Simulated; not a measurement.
Species: technetium atom, Tc, charge 0, multiplicity 6.

Quantity: electron affinity (to the quintet state of charge -1; a negative value means that the extra electron is unbound and the number depends on the basis; each state is the SCF solution reached for its spin; in the CCSD(T) rows the quintet's Hartree-Fock reference is unstable, with <S^2> 6.05 in def2-SVPD and 6.11 in def2-QZVPPD (pure: 6.00), and T1 is 0.051; the RI-MP2 row rests on a different, stable but heavily spin-contaminated UHF solution for the quintet, with <S^2> 7.09, so it is not like for like with the CCSD(T) rows), in eV. Frozen core in correlated methods unless marked; unrestricted references for open shells; no spin-orbit coupling. Frozen are the shells of the preceding noble gas and the d and f shells that filled before the atom's block. Elements after Kr use the def2 effective core potentials (scalar-relativistic). The def2 sets used here add only a few of the diffuse functions that anions need, so the values hang on the basis. 

```csv
level,program,electron affinity (eV)
PBE/def2-TZVPD,unnamed code,0.40
PBE0/def2-TZVPD,unnamed code,0.27
B2PLYP/def2-TZVPD,unnamed code,0.00
RI-MP2/def2-TZVPPD,unnamed code,-0.91
CCSD(T)/def2-SVPD,unnamed code,-0.48
CCSD(T)/def2-QZVPPD,unnamed code,0.24
```

The program is a code for electronic structure.
